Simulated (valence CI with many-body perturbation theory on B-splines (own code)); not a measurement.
**Sg CII: electric-dipole lines**

Calculated by valence CI with perturbative core correlation (CI+MBPT): three valence electrons over a frozen Dirac-Fock core [He], radial functions for each j: 11 s, 11 p, 10 d, 8 f, 5 g, 2 h, with the one-electron correlation potential Σ1, the two-electron term Σ2, the three-electron term Σ3, Breit, model QED; selected CI, second order for the rest, scaled by the run's own slope (own B-spline code, finite nucleus).

The last digits are not significant, and no measured levels were compared; by estimate large intervals hold to a few tenths of a per cent, small ones and those within an open d or f shell to about a per cent.

Lines 151 to 200 of 585 in falling wavelength, among levels below 332100 × 10³ cm⁻¹, chosen from the strongest by gf and those to the six lowest levels. Wavelengths and rates use the calculated energies. Electric multipoles are in the length gauge with retardation, E1 and E2 with the static RPA response of the core. Weak lines are less certain than strong ones. Lines between different terms over intervals too small for the method are left out, as are lines whose strength nearly cancels. The highest levels of a list are the least certain.

Levels are named by their leading jj configuration (3d3/2^4 stands for four electrons in 3d with j = 3/2), which in mixed levels can hold well under half, so a name can repeat and another be missing. Letters in brackets count levels of one name in rising energy.

```
λ vac (Å)                          Upper                       Lower   A (s⁻¹)  log gf  Branch %
    4.655  (2p1/2 2p3/2 3p3/2) J=3/2 [b]  (2p1/2 2p3/2 3s) J=3/2 [a]  3.08e+13   -0.40       1.7
    4.650     (2s 2p3/2 3p3/2) J=1/2 [b]         (2s 2p3/2 3s) J=1/2  5.45e+13   -0.45       7.8
    4.623     (2s 2p3/2 3p3/2) J=5/2 [a]         (2s 2p3/2 3s) J=5/2  4.24e+13   -0.09       3.9
    4.616  (2p1/2 2p3/2 3p3/2) J=1/2 [b]  (2p1/2 2p3/2 3s) J=3/2 [b]  5.66e+13   -0.44       3.2
    4.381         (2s 2p1/2 5p1/2) J=3/2  (2s 2p1/2 4d3/2) J=3/2 [b]  1.69e+13   -0.71       1.6
    4.376          (2p1/2^2 5p1/2) J=1/2       (2p1/2^2 4d3/2) J=3/2  7.05e+13   -0.39       3.5
    4.374             (2p1/2^2 5s) J=1/2       (2p1/2^2 4p3/2) J=3/2  1.28e+14   -0.13      18.4
    4.371     (2s 2p1/2 5p1/2) J=1/2 [a]  (2s 2p1/2 4d3/2) J=3/2 [a]  7.55e+13   -0.36       8.9
    4.371            (2s 2p1/2 5s) J=3/2  (2s 2p1/2 4p3/2) J=3/2 [b]  3.12e+13   -0.45       4.3
    4.370         (2s 2p1/2 5p1/2) J=3/2      (2s 2p1/2 4d3/2) J=5/2  5.70e+13   -0.19       5.3
    4.370     (2s 2p1/2 5p1/2) J=1/2 [b]      (2s 2p1/2 4d3/2) J=1/2  3.30e+13   -0.72       4.6
    4.369             (2s^2 5p1/2) J=1/2          (2s^2 4d3/2) J=3/2  7.63e+13   -0.36      14.5
    4.368            (2s 2p1/2 5s) J=3/2      (2s 2p1/2 4p3/2) J=5/2  1.05e+14    0.08      14.4
    4.366        (2s 2p1/2 5s) J=1/2 [a]  (2s 2p1/2 4p3/2) J=3/2 [a]  1.41e+14   -0.09      19.8
    4.365     (2s 2p1/2 5p1/2) J=1/2 [b]  (2s 2p1/2 4d3/2) J=3/2 [b]  4.22e+13   -0.62       5.9
    4.362                (2s^2 5s) J=1/2          (2s^2 4p3/2) J=3/2  1.42e+14   -0.09      18.9
    4.361        (2s 2p1/2 5s) J=1/2 [b]      (2s 2p1/2 4p3/2) J=1/2  6.20e+13   -0.45       8.9
    4.359        (2s 2p1/2 5s) J=1/2 [b]  (2s 2p1/2 4p3/2) J=3/2 [b]  7.90e+13   -0.35      11.4
    3.974     (2s 2p1/2 5p3/2) J=3/2 [b]  (2s 2p1/2 4d5/2) J=5/2 [b]  2.62e+13   -0.60       5.0
    3.973          (2p1/2^2 5p3/2) J=3/2       (2p1/2^2 4d5/2) J=5/2  3.11e+13   -0.53       5.4
    3.971     (2s 2p1/2 5p3/2) J=3/2 [a]  (2s 2p1/2 4d5/2) J=5/2 [a]  3.10e+13   -0.53       8.4
    3.970             (2s^2 5p3/2) J=3/2          (2s^2 4d5/2) J=5/2  3.10e+13   -0.53      16.4
    3.968         (2s 2p1/2 5p3/2) J=5/2      (2s 2p1/2 4d5/2) J=7/2  2.76e+13   -0.41      15.2
    3.876         (2s 2p1/2 5g7/2) J=5/2      (2s 2p1/2 4f7/2) J=5/2  1.46e+13   -0.70       3.0
    3.875          (2p1/2^2 5g7/2) J=7/2       (2p1/2^2 4f7/2) J=7/2  1.61e+13   -0.54       3.3
    3.875     (2s 2p1/2 5g7/2) J=7/2 [b]  (2s 2p1/2 4f7/2) J=7/2 [b]  1.40e+13   -0.60       2.9
    3.875     (2s 2p1/2 5g7/2) J=7/2 [a]  (2s 2p1/2 4f7/2) J=7/2 [a]  1.61e+13   -0.54       3.3
    3.874             (2s^2 5g7/2) J=7/2          (2s^2 4f7/2) J=7/2  1.61e+13   -0.54       3.3
    3.873         (2s 2p1/2 5g7/2) J=9/2      (2s 2p1/2 4f7/2) J=9/2  1.53e+13   -0.46       3.1
    3.838         (2s 2p1/2 5g9/2) J=7/2      (2s 2p1/2 4f7/2) J=5/2  4.31e+14    0.88      90.9
    3.836          (2p1/2^2 5g9/2) J=9/2       (2p1/2^2 4f7/2) J=7/2  4.59e+14    1.01      97.0
    3.836     (2s 2p1/2 5g9/2) J=9/2 [b]  (2s 2p1/2 4f7/2) J=7/2 [b]  4.36e+14    0.98      92.1
    3.836         (2s 2p1/2 5g9/2) J=7/2  (2s 2p1/2 4f7/2) J=7/2 [b]  2.85e+13   -0.30       6.0
    3.836     (2s 2p1/2 5g9/2) J=9/2 [a]  (2s 2p1/2 4f7/2) J=7/2 [a]  4.59e+14    1.01      96.9
    3.835             (2s^2 5g9/2) J=9/2          (2s^2 4f7/2) J=7/2  4.59e+14    1.01      97.0
    3.834        (2s 2p1/2 5g9/2) J=11/2      (2s 2p1/2 4f7/2) J=9/2  4.59e+14    1.08      97.0
    3.834     (2s 2p1/2 5g9/2) J=9/2 [b]      (2s 2p1/2 4f7/2) J=9/2  2.28e+13   -0.30       4.8
    3.805          (2p1/2^2 5f5/2) J=5/2       (2p1/2^2 4d5/2) J=5/2  1.91e+13   -0.60       2.3
    3.803     (2s 2p1/2 5f5/2) J=5/2 [b]  (2s 2p1/2 4d5/2) J=5/2 [b]  1.41e+13   -0.74       1.6
    3.800     (2s 2p1/2 5f5/2) J=5/2 [a]  (2s 2p1/2 4d5/2) J=5/2 [a]  1.89e+13   -0.61       2.2
    3.797         (2s 2p1/2 5f5/2) J=7/2      (2s 2p1/2 4d5/2) J=7/2  1.77e+13   -0.51       2.1
    3.796             (2s^2 5f5/2) J=5/2          (2s^2 4d5/2) J=5/2  1.90e+13   -0.61       2.1
    3.751         (2s 2p1/2 5g7/2) J=5/2      (2s 2p1/2 4f5/2) J=3/2  4.07e+14    0.71      83.2
    3.749     (2s 2p1/2 5g7/2) J=7/2 [b]  (2s 2p1/2 4f5/2) J=5/2 [b]  4.20e+14    0.85      85.9
    3.749         (2s 2p1/2 5g7/2) J=5/2  (2s 2p1/2 4f5/2) J=5/2 [b]  5.01e+13   -0.20      10.2
    3.749          (2p1/2^2 5g7/2) J=7/2       (2p1/2^2 4f5/2) J=5/2  4.57e+14    0.89      93.6
    3.749     (2s 2p1/2 5g7/2) J=7/2 [a]  (2s 2p1/2 4f5/2) J=5/2 [a]  4.57e+14    0.89      93.6
    3.748             (2s^2 5g7/2) J=7/2          (2s^2 4f5/2) J=5/2  4.56e+14    0.89      93.6
    3.747         (2s 2p1/2 5g7/2) J=9/2      (2s 2p1/2 4f5/2) J=7/2  4.57e+14    0.98      93.6
    3.747     (2s 2p1/2 5g7/2) J=7/2 [b]      (2s 2p1/2 4f5/2) J=7/2  3.76e+13   -0.20       7.7
```

(1) How does gf follow from A for the line at 4.655 Å?

## Answers

(1) gf = 1.4992 × (2J+1)_upper × A / σ², with σ = 21482949 cm⁻¹ and 2J+1 = 4: gf = 0.400.

The calculation behind this took 1.8 min on one thread of Intel Xeon Platinum 8259CL (Skylake/Cascade Lake). The host was shared, so the time is rough.
